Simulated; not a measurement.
Reaction (formal exchange of groups at the Si–C bond): `C=C(O)[SiH2]C=O` + `OC(F)(F)F` → `C=C(O)[SiH3]` + `O=COC(F)(F)F`

Calculated with an electronic-structure code (gas phase, PBE0-D4/def2-TZVP geometries, no zero-point term in ΔE). CCSD(T)/CBS is the MP2 limit (def2-TZVPP, def2-QZVPP) plus CCSD(T) − MP2 in def2-TZVPP, frozen cores. Functionals use def2-TZVPP. B3LYP here is the variant with VWN-RPA as its local correlation; programs differ in this. Each species was taken in one conformer, which may not be the lowest.

```csv
level,ΔE (eV)
BHLYP-D4,-0.14
CAM-B3LYP-D4,-0.18
B2PLYP,-0.15
r2SCAN,-0.22
B3LYP,-0.14
HF/def2-SVP,-0.24
HF/def2-TZVPP,-0.18
SCS-MP2/def2-QZVPP,-0.11
```

Q: What does CCSD(T)/CBS give? (Best estimate.)

A: The calculation gave: -0.10 eV. The listed levels differ from it by -0.04, -0.08, -0.05, -0.12, -0.04, -0.14, -0.08, -0.01 eV.

Largest T1 diagnostic among the species: 0.015.

Leaving LDA and LC-ωPBE aside and taking each functional with its dispersion term where it has one, the values, not all of them listed here, spread over 0.09 eV, from B97M-V to B3LYP-D4. LDA lies −0.13 eV from PBE without D4. In def2-TZVPP, CCSD(T) changes the Hartree–Fock value by +0.04 eV (the triples alone add −0.02 eV) and MP2 changes it by +0.04 eV.

CCSD(T)/CBS has its own doubt, a few kJ/mol and more with outer-core shells, so smaller differences from it don't rank the levels.

Wall times of runs on species here (6 to 12 atoms): PBE0-D4/def2-TZVPP single point (4 runs), 1.1 to 3.5 s each; PBE0-D4/def2-TZVP vibrational analysis (4 runs), 56 s to 2.1 min each. They ran on 2 to 4 threads of various AMD EPYC and Arm Neoverse processors (where recorded). Some hosts were shared with other jobs. The program was a development build.
